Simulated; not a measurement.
`C#[C][Hf]([F])([F])[F]` + `[OH][AlH][I]` → `[F][Hf]([F])([F])[I]` + `C#[C][AlH][OH]`  (redistribution)

Program: an electronic-structure code. Geometries: PBE0-D4/def2-TZVP. ΔE: electronic, gas phase. CBS: MP2 limit from def2 TZ/QZ plus the TZ coupled-cluster correction, frozen cores. Functionals use def2-TZVPP. B3LYP here is the variant with VWN-RPA as its local correlation; programs differ in this. Elements past krypton have def2 core potentials. For Hf, I outer-core shells are correlated without core-valence functions, which leaves a few kJ/mol of doubt a bond. Each species was taken in one conformer, which may not be the lowest.

```
             level  ΔE (kJ/mol)
         revPBE-D4        -17.3
          B3LYP-D4        -21.3
              PBE0        -19.3
CCSD(T)/def2-TZVPP        -19.9
```

Q: What does CCSD(T)/CBS give? (Best estimate.)

A: The calculation gave: -19.7 kJ/mol. The listed levels differ from it by 2.4, -1.6, 0.4, -0.2 kJ/mol.

Largest T1 diagnostic among the species: 0.016.

At CCSD(T), def2-SVP lies +5.7 kJ/mol from the extrapolated value and def2-TZVPP −0.1 kJ/mol. Leaving LDA and LC-ωPBE aside and taking each functional with its dispersion term where it has one, the values, not all of them listed here, spread over 6.8 kJ/mol, from B97M-V to revPBE-D4. LDA lies −3.2 kJ/mol from PBE without D4.

CCSD(T)/CBS has its own doubt, a few kJ/mol and more with outer-core shells, so smaller differences from it don't rank the levels.

Wall times of runs on species here (5 to 7 atoms): revPBE-D4/def2-TZVPP single point (4 runs), 1.1 to 2.6 s each; PBE0-D4/def2-TZVPP single point (4 runs), 1.6 to 3.9 s each; B97M-V/def2-TZVPP single point (4 runs), 4.1 to 10 s each; CCSD(T)/def2-TZVPP single point (4 runs), 17 s to 3.8 min each. They ran on 2 to 4 threads of various Arm Neoverse and Intel Xeon processors. The hosts were shared with other jobs. The program was a development build.
